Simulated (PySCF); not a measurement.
**Working out the excitation energy of P⁺**

P⁺ [Ne] 3s2 3p2 (3P) → P⁺ [Ne] 3s2 3p1 3d1 (high-spin determinant). Computed with PySCF 2.14 in aug-cc-pVTZ-DK (6s5p3d2f, 50 functions), with scalar relativity by spin-free X2C-1e. Frozen: [Ne]. Energies in hartree (1 hartree = 27.21139 eV):

```
            part   P⁺ (lower)   P⁺ (upper)
             UHF  -341.167705  -340.729857
CCSD correlation    -0.082581    -0.082490
             (T)    -0.002308    -0.029179
```

What does Hartree-Fock give?

(-340.729857) − (-341.167705) = 0.437848 hartree = 11.914 eV.

What do CCSD and CCSD(T) give?

The CCSD correlation energies differ by 0.000091 hartree = 0.002 eV and the triples by -0.026871 hartree = -0.731 eV, so CCSD gives 11.916 eV and CCSD(T) 11.185 eV.

One determinant mixes LS terms, so it does not stand for a single term.

The coupled-cluster amplitudes are large, so a single reference is strained.
